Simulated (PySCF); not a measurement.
**Au(NCMe)(CN) (CC#[N]->[Au][C]#N, C3H3AuN2): shieldings with and without spin–orbit coupling**

Cartesian coordinates in Å; atom numbers follow the order of the lines, from 1:
```xyz
9

Au    0.0381   -0.0009   -2.1971
N     0.0380   -0.0048   -0.1718
C     0.0228   -0.0080    0.9801
C    -0.0001   -0.0129    2.4257
H    -0.9269    0.4578    2.7841
H     0.8625    0.5469    2.8148
H     0.0451   -1.0476    2.7951
C     0.0306    0.0003   -4.1466
N     0.0226    0.0000   -5.3100
```

Calculated values (PySCF 2.14 with density-fitted X2C routines): GIAO shieldings, PBE0/pcSseg-1 (x2c-TZVPall-2c with s functions decontracted on Au), gas phase, Gaussian nuclear model, PBE0-D3(BJ)/def2-SVP geometry.

Equivalent atoms are averaged.

Isotropic shieldings, spin-free X2C:
| atoms | σ (ppm) |
| --- | --- |
| Au1 | 7141 |
| N2 | 39.4 |
| N9 | -80.3 |
| C3 | 68.0 |
| C4 | 182.9 |
| C8 | 54.1 |
| H5/H6/H7 | 29.04 |

(1) What does spin–orbit coupling add to each value?

(2) How much does spin–orbit coupling lower the total energy, and what happens to the HOMO–LUMO gap?

## Answers

(1) 
| atoms | place against the nearest atom past Zn | spin change | σ, full (ppm) |
| --- | --- | --- | --- |
| Au1 | itself | +4936 | 12077 |
| N2 | bonded | -16.4 | 23.0 |
| N9 | 2 bonds away | -0.9 | -81.2 |
| C3 | 2 bonds away | -2.6 | 65.5 |
| C4 | 3 bonds away | +0.1 | 183.0 |
| C8 | bonded | +2.9 | 57.0 |
| H5/H6/H7 | 4 bonds away | +0.19 | 29.24 |

Spin change: spin–orbit X2C less spin-free X2C; at a heavy nucleus it also holds the spin-dependent field terms, which shield all compounds of the element alike (a few ppm at F already). Among H and C the largest spin change is at C8 (bonded): shielded by 2.9 ppm, so its chemical shift falls against a spin-free estimate.

(2) With screened-nuclear spin–orbit coupling the energy falls by 512.4 eV, nearly all of it in the cores of the heavy atoms; the gap goes from 6.42 to 6.14 eV.

Time and hardware: of two timed runs behind this (inputs of 9 atoms), the shorter needed 60 s of wall time and the longer 4.8 min, on one thread of Arm Neoverse V2. The hosts were shared with other jobs.
